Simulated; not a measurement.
`C=CC[SiH](F)F` + `[SiH3]N[CH2][GeH3]` → `F[SiH](F)[CH2][GeH3]` + `C=CCN[SiH3]`  (redistribution)

Computed with an electronic-structure code on PBE0-D4/def2-TZVP structures; ΔE is electronic, products minus reactants. CBS: MP2 limit from def2 TZ/QZ plus the TZ coupled-cluster correction, frozen cores. DFT in def2-TZVPP. For Ge outer-core shells are correlated without core-valence functions, which leaves a few kJ/mol of doubt a bond. Scalar relativity is left out up to krypton. One conformer a species, not always the lowest.

`C=CC[SiH](F)F`:

```xyz
12

C     0.176   -1.959   -0.556
C    -0.493   -0.995    0.065
C     0.130    0.137    0.812
Si    0.060    1.700   -0.185
F    -1.454    2.042   -0.528
F     0.625    2.915    0.672
H     1.260   -2.008   -0.529
H    -0.340   -2.735   -1.108
H    -1.579   -0.987    0.007
H     1.182   -0.069    1.038
H    -0.381    0.320    1.764
H     0.815    1.639   -1.452
```

`[SiH3]N[CH2][GeH3]`:

```xyz
13

Si    2.021   -0.657   -0.690
N     0.325   -0.413   -0.559
C    -0.251    0.728    0.123
Ge   -2.013    0.286    0.886
H     2.231   -1.971   -1.351
H     2.746    0.389   -1.474
H     2.606   -0.652    0.678
H    -0.268   -0.811   -1.270
H     0.398    1.011    0.958
H    -0.344    1.618   -0.513
H    -1.858   -0.754    2.006
H    -2.886   -0.317   -0.233
H    -2.709    1.544    1.439
```

`F[SiH](F)[CH2][GeH3]`:

```xyz
11

F     2.495   -1.306   -0.845
Si    0.951   -0.924   -0.868
F     0.152   -2.261   -0.542
C     0.576    0.345    0.404
Ge   -1.337    0.758    0.607
H     0.611   -0.517   -2.246
H     1.096    1.271    0.140
H     0.960    0.019    1.375
H    -1.491    2.001    1.498
H    -2.060   -0.433    1.250
H    -1.955    1.048   -0.772
```

`C=CCN[SiH3]`:

```xyz
14

C    -2.424    0.424    0.813
C    -1.179    0.627    0.407
C    -0.478   -0.215   -0.612
N     0.735   -0.830   -0.107
Si    2.304   -0.169   -0.325
H    -3.026   -0.380    0.400
H    -2.891    1.052    1.563
H    -0.591    1.433    0.842
H    -0.205    0.405   -1.475
H    -1.168   -0.979   -0.990
H     0.572   -1.417    0.697
H     2.522    0.063   -1.778
H     2.549    1.139    0.358
H     3.279   -1.155    0.209
```

**Question.** Is it downhill or uphill in electronic energy at CCSD(T)/CBS, and by how much? (Best estimate.)

**Answer.** Computed: Downhill: ΔE = -27.4 kJ/mol.

**Question.** What do these levels give: PBE-D4, B2PLYP, r2SCAN, CCSD/def2-TZVPP, CCSD(T)/def2-TZVPP, MP2/CBS(def2)? (Best estimate.)

**Answer.** The calculation gave: PBE-D4 -21.8, B2PLYP -25.1, r2SCAN -25.3, CCSD/def2-TZVPP -27.7, CCSD(T)/def2-TZVPP -27.6, MP2/CBS(def2) -27.4 kJ/mol.

Largest T1 diagnostic among the species: 0.011.

Wall-clock times of runs on species here (11 to 14 atoms): PBE-D4/def2-TZVPP single point (4 runs), 3.4 to 5.5 s each on 2 to 4 threads; PBE0-D4/def2-TZVPP single point (4 runs), 4.2 to 6.5 s each on 2 to 4 threads; PBE0-D4/def2-TZVP relaxation (4 runs), 24 to 67 s each on 2 to 4 threads, plus one NVIDIA H100 GPU for one of the runs; PBE0-D4/def2-TZVP vibrational analysis (3 runs), 2.3 to 5.9 min each on 4 threads; CCSD(T)/def2-TZVPP single point (4 runs), 7.5 s to 9.8 min each on 2 to 4 threads, plus one NVIDIA H100 GPU for one of the runs. They ran on various AMD EPYC and Arm Neoverse processors (where recorded). Some hosts and some GPUs were shared with other jobs. The program was a development build.
